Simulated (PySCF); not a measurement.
# Working with the constants of SbAt

UHF-CCSD(T) constants of SbAt, ³Σ⁻ (triplet), unpaired electrons π ↑↑ (Sb def2-SVP with ECP28, At def2-SVP with ECP60; scalar-relativistic core potentials (PySCF 2.14); masses 120.9038 and 209.9871 u):

| Item | Value |
| --- | --- |
| ωe | 168.8 cm⁻¹ |
| ωexe | 0.321 cm⁻¹ |
| Be | 0.027088 cm⁻¹ |
| αe | 6.67e-05 cm⁻¹ |
| D (centrifugal) | 2.79e-09 cm⁻¹ |
| De to Sb + At | 1.59 eV |

(1) Give the vibrational terms G(v) and spacings up to v = 6.

(2) How well does the Morse estimate ωe²/(4ωexe) reproduce De, and what is D0?

Correlated steps freeze 8 core orbitals. Correlated levels converge slowly with the basis: in double zeta they bind strong bonds too weakly, by up to about 1 eV, and carry superposition errors of some tenths. Spin–orbit coupling is left out, which matters for elements this heavy, above all for dissociation energies. The state is the lowest determinant that a PBE0 search found; another state may lie lower at other levels.

Results:

(1) G(v) = ωe(v+½) − ωexe(v+½)².

```tsv
v	G(v) (cm⁻¹)	G(v) − G(v−1)	Bv (cm⁻¹)
0	84.3		0.02705
1	252.5	168.2	0.02699
2	420.0	167.5	0.02692
3	586.9	166.9	0.02685
4	753.1	166.2	0.02679
5	918.7	165.6	0.02672
6	1083.6	164.9	0.02665
```

(2) It gives 2.75 eV, 173 % of the computed De. D0 = De − G(0) = 1.59 − 0.01 = 1.58 eV.
